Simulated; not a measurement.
Species: C2H4AlO, SMILES `C=[CH][Al-][OH]` (charge -1, multiplicity 3).

Q: Give a relaxed geometry from PBE0-D3(BJ)/def2-TZVPD.

A: This is not unique; one that fits is the end point of this relaxation (other conformers can exist; outside a Z-matrix the atoms follow the SMILES, hydrogens last).
Z-matrix (Å, degrees):
```
C
C 1 1.3588
H 2 1.0882 1 121.74
H 2 1.0912 3 115.57 1 179.80
H 1 1.0954 2 115.34 3 179.73
Al 1 1.9431 5 115.27 2 178.91
O 6 1.7702 1 120.31 5 -179.79
H 7 0.9570 6 113.42 1 -105.40
```
